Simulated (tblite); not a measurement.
Compound: C₅H₅O₂ (doublet state).
Z-matrix (Å and degrees, GFN2-xTB geometry), rows numbered from 1:
```
C 
O   1  1.4153
C   2  1.3418  1  115.62
C   3  1.3679  2  128.23  1  -179.72
C   4  1.4079  3  103.43  2   180.00
C   5  1.3443  4  109.80  3     0.01
O   3  1.3479  2  119.84  1     0.30
H   1  1.0934  2  111.09  3    60.54
H   1  1.0875  2  105.68  3   179.79
H   1  1.0934  2  111.07  3   -60.93
H   4  1.0670  3  127.42  2     0.03
H   6  1.0681  5  134.44  4  -180.00
```

Level: GFN2-xTB in tblite, geometry and Hessian alike; calculated harmonic values, unscaled, isolated species. Errors from tens to a few hundred cm⁻¹ against measured bands are possible. One conformer, not necessarily the lowest. Open shells enter through the occupations alone, without spin polarisation, and single modes of such species can be off by tens of per cent.

Harmonic wavenumbers (cm⁻¹): 81.4, 151.8, 217.8, 297.8, 464.8, 468.6, 584.5, 643.2, 704.0, 764.6, 821.7, 935.8, 1027.7, 1060.7, 1089.4, 1122.6, 1136.8, 1148.6, 1259.7, 1346.5, 1397.4, 1453.3, 1470.4, 1509.3, 1567.8, 2951.7, 2966.6, 3039.0, 3204.7, 3220.4.

A = 7550, B = 2302, C = 1784 MHz; mass 97.029 u (most abundant isotopes); point group Cs, symmetry number 1; spin multiplicity 2.

Problem. Zero-point energy?

Solution. ½Σν̃ = 19054 cm⁻¹ = 227.94 kJ/mol.

Problem. Give the ideal-gas entropy at 298.15 K and 1 bar in the rigid-rotor, harmonic-oscillator model (classical rotation).

Solution. Translation 165.91, rotation 111.88, vibration 56.99, spin (R ln 2) 5.76: S = 340.5 J/(mol K).

Problem. And Cp and H(298.15 K) − H(0)?

Solution. Cp = 104.47 J/(mol K), of which vibrations give 71.21 (their classical limit is 30 R = 249.4); H(298.15 K) − H(0) = 19.62 kJ/mol without the zero-point energy, 9.71 from vibrations.

Problem. Blend soft modes into free rotors: weight 1/[1 + (100 cm⁻¹/ν̃)⁴] for the oscillator and the rest for a rotor with moment μB/(μ + B), μ = h/(8π²ν), B = 10⁻⁴⁴ kg m². What vibrational entropy results?

Solution. 54.58 J/(mol K) in place of 56.99, which changes −T·S at 298.15 K by +0.72 kJ/mol.

Problem. What must be added to the electronic energy to get the Gibbs energy at 298.15 K and 1 bar?

Solution. ZPE + [H(298.15 K) − H(0)] − T·S = 227.94 + 19.62 − 101.53 = 146.03 kJ/mol.

Problem. How do the functions run with temperature in this model?

Solution. 
```tsv
T (K)	S (J/(mol K))	Cp (J/(mol K))	H − H(0) (kJ/mol)	G − H(0) (kJ/mol)	ln q(vib)
50	227.8	41.4	1.80	-9.59	0.12
100	260.3	53.6	4.18	-21.86	0.55
373.15	366.2	124.9	28.23	-108.42	3.94
500	407.1	154.8	46.05	-157.51	5.71
750	478.2	195.0	90.21	-268.43	9.25
1000	537.9	219.7	142.28	-395.65	12.64
```

q(vib) and H(0) count from the zero-point level.

Problem. Which modes carry the vibrational entropy at 298.15 K?

Solution. 81.4 cm⁻¹: 16.14; 151.8 cm⁻¹: 11.09; 217.8 cm⁻¹: 8.27; 297.8 cm⁻¹: 5.98; 464.8 cm⁻¹: 3.15; 468.6 cm⁻¹: 3.10 J/(mol K); the other 24 give 9.26 together.

Hindered rotation and anharmonicity are outside this model. Other conformers, if any are populated, would add a mixing term that is left out.

On Arm Neoverse V2, one thread, shared host with 96 logical CPUs at a one-minute load of 35, this took 0.2 s wall. This covers the Hessian and the dipole derivatives.
